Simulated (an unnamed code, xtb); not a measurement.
C4H3BrCl2: which of two isomers lies lower

Structure X: `ClC(Cl)[C@@H]1C=C1Br`, a singlet. Structure Y: `Cl[C@@H](Br)C1=C[C@@H]1Cl`, a singlet. Both are isolated molecules in the gas phase, relaxed with r2SCAN-D4/def2-SVP, each in the lowest conformer that the search found.

Quicker runs give these differences E(Y) − E(X): GFN2-xTB −5.74 kJ/mol; HF/STO-3G +5.55 kJ/mol (at GFN2-xTB geometries); r2SCAN-D4/def2-SVP//GFN2-xTB −9.21 kJ/mol.

Q: Estimate which is lower in electronic energy at CCSD(T)/def2-SVP + ΔMP2/def2-TZVPP, and by roughly how much.

A: The CCSD(T)/def2-SVP + ΔMP2/def2-TZVPP calculation puts structure Y lower, by 6.02 kJ/mol.

Level by level:

```tsv
level	geometry	E(Y) − E(X) (kJ/mol)	departure from the last row (kJ/mol)	job, with rough time for the two
GFN2-xTB	GFN2-xTB	−5.74	+0.28	optimisation
HF/STO-3G	GFN2-xTB	+5.55	+11.57	single point, 0.54 s
r2SCAN-D4/def2-SVP//GFN2-xTB	GFN2-xTB	−9.21	−3.19	single point, 4.3 s
r2SCAN-D4/def2-SVP	r2SCAN-D4/def2-SVP	−9.72	−3.70	optimisation, 48 s
HF/def2-SVP	r2SCAN-D4/def2-SVP	−14.12	−8.10	part of the CCSD(T) run
MP2/def2-SVP	r2SCAN-D4/def2-SVP	−6.19	−0.17	part of the CCSD(T) run
CCSD(T)/def2-SVP	r2SCAN-D4/def2-SVP	−5.66	+0.36	single point
CCSD(T)/def2-SVP + ΔMP2/def2-TZVPP	r2SCAN-D4/def2-SVP	−6.02		single point, 72 s
```

As drawn, both hold the same kinds of bond in the same numbers.

HF/STO-3G puts the two in the other order. The largest departure from CCSD(T)/def2-SVP + ΔMP2/def2-TZVPP is that of HF/STO-3G, 11.57 kJ/mol. The last row adds to CCSD(T) the change of the MP2 difference between the two basis sets, here −0.36 kJ/mol.

With thermal terms from frequencies at re-optimised GFN2-xTB minima (ideal gas, soft modes damped towards free rotors, one conformer each, 298.15 K, 1 atm): the zero-point term adds −1.08 kJ/mol; ΔH is −6.80 and ΔG −8.05 kJ/mol.

The correlated steps freeze 23 core orbitals; the filled d shell of Br is correlated, in a basis made for valence electrons. Programs: unnamed code, xtb 6.7.1; the last row on 4 threads of Arm Neoverse V1 on a shared host.

Wall-clock times with 10 atoms in the input: unnamed code (10 runs), 0.26 to 27 s each. They ran on 4 threads of Arm Neoverse V1. The machines were shared with other jobs. The unnamed code was a development build.
